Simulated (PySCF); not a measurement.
CH$_{4}$OSTe (SMILES CO[Te]S), singlet, at a GFN2-xTB geometry (all electrons, no relativity); CASSCF(2,3)/STO-3G (PySCF).

A correct input:

Input for PySCF:
```python
from pyscf import gto, scf, mcscf
import numpy

mol = gto.Mole()
mol.atom = '''
    Te   -0.38134354    0.53201120   -0.13253939
    O    -0.75099569   -1.01520811    1.07814448
    C    -0.82614879   -2.31388623    0.55152897
    H     0.10137437   -2.60125315    0.04941061
    H    -0.98251472   -2.97209388    1.40737403
    H    -1.66167071   -2.42782801   -0.14302893
    S     1.93381538    0.10462128   -0.43929666
    H     2.39648708    0.66763440    0.67270937
'''
mol.basis = 'sto-3g'
mol.verbose = 3
mol.build()

mf = scf.RHF(mol)
mf.kernel()
mc = mcscf.CASSCF(mf, 3, 2)
mc.fix_spin_(ss=0.0)
mc.kernel()
occ = numpy.linalg.eigvalsh(mc.fcisolver.make_rdm1(mc.ci, mc.ncas, mc.nelecas))[::-1]
ss = mc.fcisolver.spin_square(mc.ci, mc.ncas, mc.nelecas)[0]
print('natural occupations', occ.round(4), ' <S^2>', round(ss, 4))
```

It converges to -7053.89222 Eh.

Edit:
```diff
 mf.kernel()
-mc = mcscf.CASSCF(mf, 3, 2)
+mc = mcscf.CASSCF(mf, 2, 3)
 mc.fix_spin_(ss=0.0)
```

### Question
What does the program do after this edit?

### Answer
The numbers of orbitals and electrons are swapped; PySCF takes orbitals first. The run stops with an error: `AssertionError`.

Edit:
```diff
 mc.fix_spin_(ss=0.0)
+mc.max_cycle_macro = 1
 mc.kernel()
```

### Question
Predict the outcome of the edited job.

### Answer
max_cycle_macro is too small. The run doesn't converge: `natural occupations [1.9748e+00 2.4700e-02 5.0000e-04]  <S^2> 0.0`.
